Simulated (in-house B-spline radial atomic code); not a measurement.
Ionisation energies along the 23-electron series, configuration [Ar] 3d5, as differences of self-consistent energies. Dirac energy differences include first-order Breit, QED and recoil terms. NIST's values go from ground level to ground level; the uncertainty of those that are theory runs from under 0.1 % in few-electron ions to several per cent in heavy many-electron ones. Computed with a B-spline radial code for spherical atoms: Dirac-Hartree-Fock, average of the configuration, finite nuclei.

For ions that NIST doesn't list, the configuration is carried over from the isoelectronic series.

| ion | configuration after | ionisation energy (eV) | IE/(q+1)² (eV) | Breit and QED recoil part (eV) | tabulated value (eV) | computed minus tabulated (eV) |
| --- | --- | --- | --- | --- | --- | --- |
| Db82+ | [Ar] 3d4 | 11603.3 | 1.6843 | -12.781 | 11440 | 163 |
| Sg83+ | [Ar] 3d4 | ? | ? | ? | ? | ? |
| Bh84+ | [Ar] 3d4 | 12153.7 | 1.6822 | -13.721 | 11980 | 174 |
| Hs85+ | [Ar] 3d4 | 12434.0 | 1.6812 | -14.208 | 12250 | 184 |
| Mt86+ | [Ar] 3d4 | ? | ? | ? | ? | ? |
| Ds87+ | [Ar] 3d4 | ? | ? | ? | ? | ? |
| Rg88+ | [Ar] 3d4 | 13294.8 | 1.6784 | -15.74 | - | - |
| Cn89+ | [Ar] 3d4 | 13588.4 | 1.6776 | -16.273 | - | - |
| Fl91+ | [Ar] 3d4 | 14185.8 | 1.676 | -17.373 | - | - |
| Mc92+ | [Ar] 3d4 | 14489.6 | 1.6753 | -17.939 | - | - |
| Lv93+ | [Ar] 3d4 | 14796.8 | 1.6746 | -18.517 | - | - |
| Ts94+ | [Ar] 3d4 | 15107.4 | 1.674 | -19.105 | - | - |
| Og95+ | [Ar] 3d4 | 15421.4 | 1.6733 | -19.704 | - | - |

Task: Fill in the row of Sg83+.

Result: ionisation energy (eV): 11876.8; IE/(q+1)² (eV): 1.6832; Breit and QED recoil part (eV): -13.245; tabulated value (eV): 11710; computed minus tabulated (eV): 167.

Task: Fill in the row of Mt86+.

Result: ionisation energy (eV): 12717.5; IE/(q+1)² (eV): 1.6802; Breit and QED recoil part (eV): -14.707; tabulated value (eV): 12530; computed minus tabulated (eV): 188.

Task: Fill in the row of Ds87+.

Result: ionisation energy (eV): 13004.5; IE/(q+1)² (eV): 1.6793; Breit and QED recoil part (eV): -15.218; tabulated value (eV): 12810; computed minus tabulated (eV): 194.

Where a p, d or f electron is removed, the computed value is a mean over both j, so it misses the tabulated one by a part of the spin-orbit splitting; averaging over terms and missing correlation add to the gap, relatively most at low charge.

Timing: 26 timed runs behind this needed 0.3 to 0.91 s of wall time each (median 0.52 s), on one thread (processor not recorded).
